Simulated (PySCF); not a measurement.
One change at a time: excitation energies

Method used: TDDFT CAM-B3LYP/def2-SVPD, vertical, gas phase, core orbitals frozen in the response, def2 core potentials past Kr in PySCF. Geometries: PBE0-D3(BJ)/def2-SVP; one conformer of each isolated species. Triplets are in the Tamm–Dancoff approximation. Atoms past krypton carry core potentials; spin–orbit coupling is left out.

Parent: In(NH3)H3 (`[H][In]([H])([H])<-[NH3]`), with lowest singlet excitation energy 5.89 eV, mean static polarisability 56.7 au, HOMO energy -8.66 eV, HOMO–LUMO gap 8.73 eV, LUMO energy 0.08 eV. Its spectrum: 5.89 eV (f 0.035 summed over 2 states); 6.97 eV (f 0.225 summed over 2 states); 7.42 eV (f 0.000); 7.64 eV (f 0.082 summed over 2 states); 7.70 eV (f 0.249).

Shifts from the parent:

```tsv
change	SMILES	Δ S1 (eV)	Δ α (au)	Δ HOMO (eV)	Δ gap (eV)	Δ LUMO (eV)
donor: NH3 to PH3	[H][In]([H])([H])<-[PH3]	+0.21	+18.1	-0.27	+0.49	+0.22
donor: NH3 to CNMe	[H][In]([H])([H])<-[C-]#[N+]C	+0.15	+20.6	+0.17	+0.13	+0.30
donor: NH3 to OMe2	[H][In]([H])([H])<-[O](C)C	+0.03	+17.4	-0.09	+0.48	+0.39
donor: NH3 to PF3	[H][In]([H])([H])<-[P](F)(F)F	+0.10	+13.0	-0.91	+0.66	-0.26
donor: NH3 to CO	[H][In]([H])([H])<-[C-]#[O+]	-0.27	+0.3	-0.63	-0.20	-0.83
donor: NH3 to NH2Me	[H][In]([H])([H])<-[NH2]C	+0.16	+11.1	+0.02	+0.24	+0.26
```

Problem. Predict the same shifts for this change: donor: NH3 to IMe (`[H][In]([H])([H])<-[c-]1n(C)cc[n+]1C`).

Solution. Δ lowest singlet excitation energy +0.11 eV, Δ mean static polarisability +61.0 au, Δ HOMO energy +0.71 eV, Δ HOMO–LUMO gap -0.07 eV, Δ LUMO energy +0.64 eV. Spectrum: 6.00 eV (f 0.155); 6.03 eV (f 0.054); 6.22 eV (f 0.002); 6.46 eV (f 0.182); 6.59 eV (f 0.093). S1 falls most with donor: NH3 to CO (-0.27 eV), and it rises most with donor: NH3 to PH3 (+0.21 eV). S1 is simply the lowest singlet of each species and needn't be the same kind of state throughout. Over these 7 changes the shifts of S1 and of the HOMO–LUMO gap correlate with r = 0.54.

Cost: 8 timed runs behind this (TDDFT CAM-B3LYP/def2-SVPD; inputs of 6 to 19 atoms) took 6 s to 1.8 min of wall time each (median 45 s), on one thread of Arm Neoverse V2 (where recorded). Some hosts were shared with other jobs, which can slow a run.
